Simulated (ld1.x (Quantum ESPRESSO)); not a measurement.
Results of a calculation; reference values are marked as such.
# Pseudopotentials across the periodic table

Generated with ld1.x 7.5 (TM, RRKJ, ultrasoft, PAW), atompaw 4.2 or ONCVPSP 4.0.1. The cutoff is in Ry: for ld1.x and atompaw files where the sum of valence levels is converged to 10 mRy in a Bessel basis, for ONCV files where the hardest occupied wave has 1 mHa per electron of residual kinetic energy. The error is the largest all-electron minus pseudo excitation energy over each file’s own test configurations (ionisations up to +4, promotions, holes and added fractions of an electron), all of which were solved. The labels leave out finer settings (local radius, basis sizes, second energies), which also bear on the numbers. Spin-polarised tests are not counted. The rows are a selection from randomly drawn settings: files with unsolved tests, undetermined cutoffs or missed reference levels are left out.

A true bound ghost makes a file unfit for plane-wave use even where its test errors are small: the radial tests pick states by their node count and pass the ghost by.

```csv
element,potential,cutoff (Ry),largest error (meV),bound ghosts
F,"ultrasoft, PBEsol, scalar-relativistic, rc 0.60/1.60/1.65 (spd), local smoothed, core correction yes, reference 2s2 2p5",100,-66,none
Ar,"ultrasoft, revPBE, fully relativistic, rc 1.00/0.90 (sp), local smoothed, core correction no, reference 3s2 3p5.5",80,-114,"p3/2, p1/2, s"
Sb,"TM, PBE, scalar-relativistic, rc 1.40/2.25/1.80 (spd), local d, core correction yes, reference 5s2 5p3",45,-171,s
```

Problem. Fill in the row for Nb: RRKJ, LDA (PZ), scalar-relativistic, rc 2.65/3.70/2.65 (spd), local s, core correction yes, reference 4d4 5s1 5p0.

Solution. cutoff 21 Ry, largest error -1064 meV, bound ghosts: none.

Problem. Fill in the row for Pd: TM semilocal, LDA (PZ), scalar-relativistic, rc 2.44/1.20/1.54 (spd), local d, core correction no, reference 4p6 4d8 5s0 5p0.

Solution. cutoff 110 Ry, largest error -32 meV, bound ghosts: none.

Problem. Fill in the row for Am: TM, PBE, scalar-relativistic, rc 3.25/4.20/2.15 (spd), local s, core correction yes, reference 6d1 7s1 7p0.

Solution. cutoff 10 Ry, largest error -56 meV, bound ghosts: none.

Timing: 6 timed runs behind this took 0.99 to 3 s of wall time each (median 1.6 s), on one thread (processor not recorded).
